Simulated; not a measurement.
Gas-phase reaction R1 → P1 + P2, each structure at its B3LYP-D3(BJ)/def2-SVP stationary point, reached from a drawn start (curvature not checked).
R1, C9H21InN6 (SMILES CN=C[N-]C.CN=C[N-]C.CN=C[N-]C.[In+3]) (charge 0, multiplicity 1):
```xyz
37

In     0.0002    -0.0001     0.0002
N      2.0082     0.3555     1.0336
N      1.9703    -0.5282    -1.0328
C      2.6761    -0.1162     0.0005
H      3.7835    -0.1641     0.0008
C      2.6349     0.8799     2.2138
H      2.3619     1.9383     2.3810
H      2.3232     0.3258     3.1187
H      3.7390     0.8277     2.1587
C      2.5498    -1.1049    -2.2127
H      3.6545    -1.1461    -2.1581
H      2.1884    -2.1367    -2.3786
H      2.2856    -0.5274    -3.1180
N     -1.3116     1.5611     1.0335
N     -0.5278     1.9699    -1.0331
C     -1.2375     2.3752     0.0002
H     -1.7500     3.3580     0.0004
C     -2.0774     1.8424     2.2146
H     -2.5856     2.8240     2.1590
H     -2.8563     1.0761     2.3841
H     -1.4402     1.8515     3.1185
C     -0.3200     2.7589    -2.2141
H     -0.6902     2.2408    -3.1183
H     -0.8357     3.7367    -2.1594
H      0.7541     2.9608    -2.3824
N     -0.6961    -1.9175     1.0323
N     -1.4425    -1.4411    -1.0336
C     -1.4387    -2.2591    -0.0009
H     -2.0343    -3.1940    -0.0013
C     -0.5552    -2.7232     2.2120
H     -0.8785    -2.1766     3.1173
H     -1.1530    -3.6530     2.1566
H      0.4978    -3.0168     2.3784
C     -2.2321    -1.6529    -2.2136
H     -2.9443    -0.8233    -2.3786
H     -1.5999    -1.7125    -3.1190
H     -2.8208    -2.5886    -2.1598
```
P1, C6H15InN4 (SMILES CN=C[N-]C.CN=C[N-]C.[InH+2]) (charge 0, multiplicity 1, Z-matrix in Å and degrees):
```
In
H 1 1.7243
N 1 2.2262 2 123.73
C 3 1.3246 1 94.72 2 98.90
N 4 1.3116 3 117.13 1 -1.61
H 4 1.1085 5 121.97 3 -179.82
C 3 1.4367 4 123.98 6 6.06
H 7 1.1052 3 111.63 4 -124.32
H 7 1.1058 8 106.86 3 122.03
H 7 1.1059 8 107.41 9 115.11
C 5 1.4370 4 122.80 6 2.69
H 11 1.1053 5 111.19 4 -124.29
H 11 1.1059 12 106.63 5 121.94
H 11 1.1071 12 107.43 13 114.80
N 1 2.2263 2 123.70 5 113.35
C 15 1.3245 1 94.72 2 98.92
N 16 1.3116 15 117.13 1 -1.58
H 16 1.1085 17 121.96 15 -179.79
C 15 1.4367 16 123.99 18 5.96
H 19 1.1052 15 111.64 16 -123.98
H 19 1.1057 20 106.86 15 122.02
H 19 1.1059 20 107.41 21 115.11
C 17 1.4370 16 122.80 18 2.72
H 23 1.1053 17 111.18 16 -124.55
H 23 1.1060 24 106.63 17 121.95
H 23 1.1071 24 107.43 25 114.80
```
P2: C3H6N2 (SMILES CN=C=NC), charge 0, multiplicity 1.

P less R. No zero-point or thermal terms; no spin–orbit coupling. One arrangement of each flexible species, with no search for the lowest. No counterpoise correction.

The values were computed with Gaussian orbitals. No computed number here is a measurement. Elements past Kr take the def2 small-core potentials, without spin–orbit coupling.

Total energies in hartree:

```json
[
 {"structure": "R1", "PBE/def2-TZVPP": "-873.674361", "PBE0/def2-TZVPP": "-873.723577", "wB97M-V/def2-TZVPP": "-874.192341"},
 {"structure": "P1", "PBE/def2-TZVPP": "-646.418159", "PBE0/def2-TZVPP": "-646.452131", "wB97M-V/def2-TZVPP": "-646.743023"},
 {"structure": "P2", "PBE/def2-TZVPP": "-227.201728", "PBE0/def2-TZVPP": "-227.210852", "wB97M-V/def2-TZVPP": "-227.381869"}
]
```

Question: Work out the reaction energy at each level in kJ/mol (1 hartree = 2625.49964 kJ/mol), and say how far PBE/def2-TZVPP lies from wB97M-V/def2-TZVPP.

Answer: 
- PBE/def2-TZVPP: (-646.418159) + (-227.201728) − (-873.674361) = 0.054474 hartree = 143.0 kJ/mol
- PBE0/def2-TZVPP: (-646.452131) + (-227.210852) − (-873.723577) = 0.060594 hartree = 159.1 kJ/mol
- wB97M-V/def2-TZVPP: (-646.743023) + (-227.381869) − (-874.192341) = 0.067449 hartree = 177.1 kJ/mol
PBE/def2-TZVPP less wB97M-V/def2-TZVPP: -34.1 kJ/mol. wB97M-V/def2-TZVPP is the level counted from, a functional with errors of its own; no coupled-cluster or measured value stands here.
